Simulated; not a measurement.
Species: the uranium ion U80+. Configuration: [Ne] 3s2 (the NIST ground configuration).

Calculated with a radial shooting solver on a logarithmic mesh with Libxc functionals: non-relativistic Kohn-Sham, TPSS, spin-polarised, spherical densities, point nucleus; meta-GGA in the generalised Kohn-Sham scheme; relativity is left out, which matters for an element this heavy.

Energy parts (Ry):
total: -33836.3181
kinetic: 33835.2907
electron-nucleus: -69529.1449
Hartree: 2188.5681
exchange-correlation: -331.0319

Orbitals (lengths in bohr, moments of r in powers of bohr; r(90%) holds 90 % of the orbital's charge):
orbital	occ.	eigenvalue (Ry)	<r^4>	<1/r>	r(90%)	<r>
1s	2	-7951.892	3.264e-07	91.49	0.0292	0.01642
2s	2	-1814.075	0.00004759	22.02	0.103	0.06778
2p	6	-1779.819	0.00002926	21.99	0.0917	0.05712
3s	2	-771.3362	0.001130	9.452	0.227	0.1571
3p	0	-758.7108	0.0009365	9.410	0.217	0.1475
4s	0	-424.4629	0.01117	5.231	0.398	0.2839

The highest occupied level is 3s at -10494.6 eV. Summed over all electrons, <r^2> = 0.09110 bohr^2, which gives a Langevin (diamagnetic) susceptibility term of -0.0721 x 10^-6 cm^3/mol. For comparison, the ionisation energy in NIST's Atomic Spectra Database is 11990 eV (theoretical). In exact Kohn-Sham theory the highest level is minus the ionisation energy; the functional's error, spin-orbit coupling or QED terms that a run lacks, the filling of open shells and the uncertainty of a tabulated value can all part the two. The density falls to 0.001 e/bohr^3 at r = 0.45 bohr. Virial ratio -V/T = 2.00003. The electron density at the nucleus is 5.627e+05 e/bohr^3.

Timing: the calculation behind this took 0.08 s on one thread (processor not recorded).
